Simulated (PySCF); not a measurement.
The aim was a calculation of CClF2, charge +1, singlet, geometry from GFN2-xTB (a state made from the parent by changing its charge) with PySCF with MP2/6-31G.

Input for PySCF:
```python
from pyscf import gto, scf, mp

mol = gto.Mole()
mol.atom = '''
    F    -1.13330522   -0.97686171    0.02942727
    C    -0.35818438    0.02660437    0.00008232
    F    -0.97656473    1.13357362   -0.02894239
    Cl    1.24340799   -0.09235491   -0.00028575
'''
mol.basis = '6-31g'
mol.charge = 1
mol.verbose = 3
mol.unit = 'Bohr'
mol.build()

mf = scf.RHF(mol)
mf.kernel()

pt = mp.MP2(mf)
pt.kernel()
print('E(MP2) = %.10f' % pt.e_tot)
```

Output, abridged:

```
converged SCF energy = -687.913642880985
E(RMP2) = -688.165251812525  E_corr = -0.251608931540895
E(SCS-RMP2) = -688.153186875768  E_corr = -0.239543994783845
E(MP2) = -688.1652518125
```

### Question
Diagnose this run.

### Answer
unit='Bohr' was typed over coordinates in ångström. The run ends without an error, but with the wrong result: -688.16525 Eh against -696.08423 Eh for the correct input (7.92 Eh). Signs: nuclear repulsion 307.58 Eh in place of 162.76 Eh; MP2 correlation energy -0.2516 Eh in place of -0.3904 Eh. Mend: drop the unit.
```diff
 mol.charge = 1
-mol.unit = 'Bohr'
 mol.build()
```
